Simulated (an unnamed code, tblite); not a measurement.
Cost and result up the ladder for ReO3(vinyl) (C2H3O3Re) (9 atoms). The state is a singlet with charge 0. Geometry: r2SCAN-D4/def2-SVP.

Cartesian coordinates in Å:
```
Re -1.176 -0.721 -0.235
O -2.607 0.209 -0.094
O -0.726 -1.000 -1.861
O -1.274 -2.165 0.680
C 0.326 0.395 0.602
C 1.437 0.757 -0.063
H 0.189 0.693 1.652
H 1.612 0.480 -1.108
H 2.219 1.351 0.427
```

The unnamed code on 4 threads of Intel Xeon 6975P-C on a shared host; xTB runs through tblite. Times are rough, summed over both states, and most runs start from the orbitals of an earlier one. No level here is sound enough to serve as a yardstick. The other state is a doublet.

In the def2 sets Re takes a core potential; there is no spin–orbit coupling. The xTB rows come from tblite. HOMO above LUMO, or a gap near zero within one spin, warns that the state may not be the lowest or that an electron is smeared out.

Raw xTB energies of ions are shifted by several eV.

```json
{"level": "GFN2-xTB", "functions": "32"}
{"level": "GFN1-xTB", "functions": "35"}
{"level": "PBE-D4/def2-TZVP", "functions": "213", "wall time": "6 s"}
{"level": "r2SCAN-D4/def2-TZVP", "functions": "213", "wall time": "11 s"}
```

Question: Estimate what each level gives for the vertical IE (eV).

Answer: 
| level | vertical IE (eV) | remarks |
| --- | --- | --- |
| GFN2-xTB | 15.71 | – |
| GFN1-xTB | 17.71 | – |
| PBE-D4/def2-TZVP | 10.81 | gap within one spin near zero (+1 doublet) |
| r2SCAN-D4/def2-TZVP | 10.92 | – |
